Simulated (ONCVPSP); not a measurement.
## PBEsol ONCV dataset for plutonium, scalar-relativistic all-electron reference.

| Item | Value |
| --- | --- |
| Element | plutonium |
| Generator | ONCVPSP 4.0.1 |
| Type | optimised norm-conserving Vanderbilt (ONCV) |
| Functional | PBEsol |
| Relativity | scalar-relativistic |
| Frozen core | [Xe] 4f14 5d10 |
| Valence charge | 16 |
| Reference configuration | 5f5 6s2 6p6 6d1 7s2 |
| Partial waves | 6s+7s: rc 2.20 bohr, ncon 4, nbas 7, qcut 6.2 1/bohr, 2 projectors; 6p: rc 2.00 bohr, ncon 4, nbas 7, qcut 3.5 1/bohr, 2 projectors, debl 0.6 Ha; 6d: rc 3.75 bohr, ncon 3, nbas 8, qcut 4.3 1/bohr, 2 projectors, debl 1.4 Ha; 5f: rc 1.60 bohr, ncon 4, nbas 9, qcut 8.7 1/bohr, 2 projectors, debl 2.7 Ha |
| Local potential | polynomial inside 1.25 bohr (lpopt 5, dvloc0 2 Ha) |
| Core correction | Teter function, fcfact 5, rcfact 1.3 |

In the p channel the program set the typed energies aside and used -0.908, 0.250 Ha.

All-electron outer shells of the reference configuration (PBEsol, scalar-relativistic, ld1.x):

```
shell  level (eV)  outermost node (bohr)  outermost maximum (bohr)
   5d     -110.15                   0.41                      0.76
   6s      -52.06                   0.75                      1.29
   6p      -24.71                   0.85                      1.54
   5f       -5.17                   0.42                      0.98
   7s       -4.41                   1.67                      3.34
   6d       -2.21                   1.02                      2.33
```

Question: Does the generator finish with these settings?

Answer: Yes, a potential is produced and its reference levels are reproduced.

Question: Estimate the cutoffs (Ha) at which the residual kinetic energy of the hardest occupied pseudo-wave falls to 1 and 0.1 mHa per electron.

Answer: 36 Ha and 97 Ha.

Question: Does the potential have ghost states?

Answer: Ghosts flagged at negative energy: s at -120.3 eV; GHOST(+) flagged for p at 60.9 eV, d at 134.5 eV. A true bound ghost makes a file unfit for plane-wave use.

Question: Which valence shell sets the plane-wave cutoff?

Answer: 5f: 36 Ha for 1 mHa per electron, against 31 Ha for 6p.

Question: Tests: 5f6 6s2 6p6 6d0 7s2; 5f6 6s2 6p6 6d0 7s1; 5f6 6s2 6p6 6d0 7s0; 5f5 6s2 6p6 6d1 7s1. Which has the largest error in its energy relative to the reference configuration, and how large is it?

Answer: 5f6 6s2 6p6 6d0 7s0, with -56 meV (all-electron minus pseudo) on +16.18 eV.

Run time: the ONCVPSP run behind this needed 8.3 s of wall time on one thread (processor not recorded).
